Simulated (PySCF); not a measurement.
Species: C₃H₅N₃Si.
SMILES with atom numbers: `[SiH3:1][c:2]1[cH:3][n:4][n:5][cH:6][n:7]1` (hydrogens: H8, H9, H10 on Si1; H11 on C3; H12 on C6)

A GFN2-xTB structure with every atom displaced at random (by about 0.01 Å) was refined with PBE0-D3(BJ)/def2-SVP geometry optimisation, gas phase in PySCF 2.14.0. Values at the start:

```tsv
coordinate	start
Si1–C2	1.926 Å
Si1–H8	1.424 Å
C2–C3	1.412 Å
C2–N7	1.317 Å
C3–N4	1.264 Å
C3–H11	1.086 Å
N4–N5	1.333 Å
N5–C6	1.306 Å
C6–N7	1.342 Å
C6–H12	1.080 Å
Si1–C2–C3	125.5°
Si1–C2–N7	116.6°
C2–C3–N4	122.7°
C2–N7–C6	115.8°
C3–C2–N7	118.0°
C3–N4–N5	120.0°
N4–N5–C6	117.2°
N5–C6–N7	126.4°
```

Question: How do these coordinates change at the PBE0-D3(BJ)/def2-SVP level?

Answer: 
```json
{"coordinate": "Si1–H8", "PBE0-D3(BJ)/def2-SVP (Å or °)": "1.487", "change": "+0.063"}
{"coordinate": "C3–N4", "PBE0-D3(BJ)/def2-SVP (Å or °)": "1.326", "change": "+0.062"}
{"coordinate": "N5–C6", "PBE0-D3(BJ)/def2-SVP (Å or °)": "1.329", "change": "+0.023"}
{"coordinate": "Si1–C2", "PBE0-D3(BJ)/def2-SVP (Å or °)": "1.904", "change": "-0.022"}
{"coordinate": "C2–N7", "PBE0-D3(BJ)/def2-SVP (Å or °)": "1.334", "change": "+0.017"}
{"coordinate": "N4–N5", "PBE0-D3(BJ)/def2-SVP (Å or °)": "1.316", "change": "-0.017"}
{"coordinate": "C6–H12", "PBE0-D3(BJ)/def2-SVP (Å or °)": "1.096", "change": "+0.016"}
{"coordinate": "C6–N7", "PBE0-D3(BJ)/def2-SVP (Å or °)": "1.332", "change": "-0.010"}
{"coordinate": "C3–H11", "PBE0-D3(BJ)/def2-SVP (Å or °)": "1.095", "change": "+0.009"}
{"coordinate": "C2–C3", "PBE0-D3(BJ)/def2-SVP (Å or °)": "1.406", "change": "-0.006"}
{"coordinate": "Si1–C2–C3", "PBE0-D3(BJ)/def2-SVP (Å or °)": "123.2", "change": "-2.3"}
{"coordinate": "Si1–C2–N7", "PBE0-D3(BJ)/def2-SVP (Å or °)": "118.3", "change": "+1.7"}
{"coordinate": "C3–N4–N5", "PBE0-D3(BJ)/def2-SVP (Å or °)": "118.7", "change": "-1.3"}
{"coordinate": "N4–N5–C6", "PBE0-D3(BJ)/def2-SVP (Å or °)": "118.3", "change": "+1.1"}
{"coordinate": "C3–C2–N7", "PBE0-D3(BJ)/def2-SVP (Å or °)": "118.5", "change": "+0.5"}
{"coordinate": "C2–C3–N4", "PBE0-D3(BJ)/def2-SVP (Å or °)": "122.2", "change": "-0.5"}
{"coordinate": "N5–C6–N7", "PBE0-D3(BJ)/def2-SVP (Å or °)": "126.6", "change": "+0.2"}
{"coordinate": "C2–N7–C6", "PBE0-D3(BJ)/def2-SVP (Å or °)": "115.8", "change": "0.0"}
```

The energy falls by 19.0 kJ/mol over 7 energy and gradient evaluations, the largest force component goes from 0.0676 to 3.8e-04 Eh/bohr, and the atoms move by 0.037 Å rms after alignment. Among the bonds, C3–N4 and Si1–H8 change most and about equally (+0.062 to +0.063 Å). Bonds longer at the end by more than 0.005 Å: 8 of 12; shorter: 4. Rotational constants go from 6079, 1548, 1252 to 5985, 1543, 1245 MHz.

The run used 127 basis functions and 50 SCF cycles in all. The run took 42 s on one thread of an Arm Neoverse V2, no GPU, shared host with 32 logical CPUs at a one-minute load of 28, and the process peaked at 0.54 GiB of memory.

Whether it is a minimum is left open (no frequencies).
